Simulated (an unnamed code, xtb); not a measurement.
**Isomers of C4H11BSSi in order of energy**

7 gas-phase structures of C4H11BSSi, from a drawn sample of its isomers (lower ones may exist). Each was relaxed with GFN2-xTB; where two conformers were screened, the lower at r2SCAN-D4/def2-SVP//GFN2-xTB is listed:

A. `CC1=C[S@+]([SiH3])[BH2-]C1`, a singlet
B. `CBS[Si@@H]1C[C@H]1C`, a singlet
C. a singlet given by its coordinates
D. `CB[C@@H]1C[SiH2]SC1`, a singlet
E. a singlet given by its coordinates
F. `BCCC(=C)S[SiH3]`, a singlet
G. `C=C([SiH3])B(C)SC`, a singlet

C (Å):

```xyz
18

C    -0.5243    0.8850   -1.8382
C    -0.5118    0.2715   -0.4366
C    -1.8734    0.4267    0.1557
C    -2.1879    0.6427    1.4200
B    -1.8126    0.3108   -2.6372
S    -3.1550    0.3406   -1.1051
Si   -3.6042   -1.7935   -0.9015
H    -1.7387   -0.8406   -2.9429
H    -2.2804    1.0095   -3.4682
H     0.4087    0.6473   -2.3511
H    -0.5637    1.9730   -1.7389
H    -0.2834   -0.7980   -0.5144
H     0.2342    0.7275    0.2197
H    -3.2073    0.7568    1.7446
H    -1.4251    0.7201    2.1769
H    -4.3960   -2.0898   -2.0818
H    -4.3553   -1.8646    0.3475
H    -2.3534   -2.5313   -0.8074
```

Close contacts (Å): C1–C2 1.53, C1–B5 1.62, C2–C3 1.49, C3–C4 1.32, C3–S6 1.80, B5–S6 2.04, S6–Si7 2.19, C1–H10 1.09, C1–H11 1.09, C2–H12 1.10, C2–H13 1.09, C4–H14 1.08, C4–H15 1.08, B5–H8 1.19, B5–H9 1.18, Si7–H16 1.45, Si7–H17 1.46, Si7–H18 1.46.

E (Å):

| atom | x (Å) | y (Å) | z (Å) |
| --- | --- | --- | --- |
| C | -0.8162 | 0.8302 | 0.3350 |
| C | 0.0452 | -0.1669 | 0.4282 |
| C | 1.1749 | -0.4213 | -0.5136 |
| C | 1.7853 | -2.2222 | -2.4954 |
| B | 1.2399 | -1.9286 | -1.0629 |
| S | -0.0497 | -2.3707 | -2.6175 |
| Si | -0.6806 | -0.4753 | -3.4856 |
| H | -0.7488 | 1.5714 | -0.4468 |
| H | -1.6214 | 0.9591 | 1.0392 |
| H | -0.0461 | -0.8821 | 1.2357 |
| H | 1.1571 | 0.3291 | -1.3111 |
| H | 2.1074 | -0.2655 | 0.0420 |
| H | 1.1677 | -2.8193 | -0.3002 |
| H | 2.2161 | -3.1843 | -2.7482 |
| H | 2.1543 | -1.4455 | -3.1553 |
| H | -1.5077 | -0.9011 | -4.6070 |
| H | -1.4300 | 0.2560 | -2.4798 |
| H | 0.5190 | 0.2147 | -3.9461 |

Close contacts (Å): C1–C2 1.32, C2–C3 1.49, C3–B5 1.61, C4–B5 1.56, C4–S6 1.85, B5–S6 2.07, S6–Si7 2.18, C1–H8 1.08, C1–H9 1.08, C2–H10 1.08, C3–H11 1.10, C3–H12 1.10, C4–H14 1.08, C4–H15 1.08, B5–H13 1.17, Si7–H16 1.46, Si7–H17 1.45, Si7–H18 1.46.

Which do you expect lowest at r2SCAN-D4/def2-SVP//GFN2-xTB, and how would the others follow?

Calculated order at r2SCAN-D4/def2-SVP//GFN2-xTB: D (0.0), B (13.3), G (29.5), A (87.8), C (109.6), E (116.9), F (172.1) kJ/mol.

Energies above the lowest of each column, in kJ/mol; the last columns are at r2SCAN-D4/def2-SVP geometries and were run for some of them only (a dash: not run or not comparable):

```json
{"structure": "D", "GFN2-xTB": "0.0", "HF/STO-3G": "0.0", "r2SCAN-D4/def2-SVP//GFN2-xTB": "0.0", "r2SCAN-D4/def2-SVP": "0.0", "CCSD(T)/def2-SVP + ΔMP2/def2-TZVPP": "0.0"}
{"structure": "B", "GFN2-xTB": "75.2", "HF/STO-3G": "106.0", "r2SCAN-D4/def2-SVP//GFN2-xTB": "13.3", "r2SCAN-D4/def2-SVP": "12.7", "CCSD(T)/def2-SVP + ΔMP2/def2-TZVPP": "23.2"}
{"structure": "G", "GFN2-xTB": "116.5", "HF/STO-3G": "118.1", "r2SCAN-D4/def2-SVP//GFN2-xTB": "29.5", "r2SCAN-D4/def2-SVP": "34.7", "CCSD(T)/def2-SVP + ΔMP2/def2-TZVPP": "29.0"}
{"structure": "A", "GFN2-xTB": "4.2", "HF/STO-3G": "115.5", "r2SCAN-D4/def2-SVP//GFN2-xTB": "87.8", "r2SCAN-D4/def2-SVP": "–", "CCSD(T)/def2-SVP + ΔMP2/def2-TZVPP": "–"}
{"structure": "C", "GFN2-xTB": "28.5", "HF/STO-3G": "142.5", "r2SCAN-D4/def2-SVP//GFN2-xTB": "109.6", "r2SCAN-D4/def2-SVP": "–", "CCSD(T)/def2-SVP + ΔMP2/def2-TZVPP": "–"}
{"structure": "E", "GFN2-xTB": "87.3", "HF/STO-3G": "213.0", "r2SCAN-D4/def2-SVP//GFN2-xTB": "116.9", "r2SCAN-D4/def2-SVP": "–", "CCSD(T)/def2-SVP + ΔMP2/def2-TZVPP": "–"}
{"structure": "F", "GFN2-xTB": "73.5", "HF/STO-3G": "259.0", "r2SCAN-D4/def2-SVP//GFN2-xTB": "172.1", "r2SCAN-D4/def2-SVP": "–", "CCSD(T)/def2-SVP + ΔMP2/def2-TZVPP": "–"}
```

Every level run on D puts it lowest or level with the lowest. Some further structures that were screened fall inside this span and aren't listed. Flexible structures stand in one conformer each, not always the lowest. Frequencies (GFN2-xTB) were run for B, D, G alone. ΔMP2 is the change of the MP2 energy from the smaller to the larger basis.

Over these structures GFN2-xTB departs from r2SCAN-D4/def2-SVP//GFN2-xTB by 60.2 kJ/mol on average once a common shift is removed. The r2SCAN-D4/def2-SVP//GFN2-xTB energy: about 3 s on a shared host (unnamed code, xtb 6.7.1).

Hardware used for the timed runs behind this: 4 threads of Arm Neoverse V1. The machines were shared with other jobs. The unnamed code was a development build.
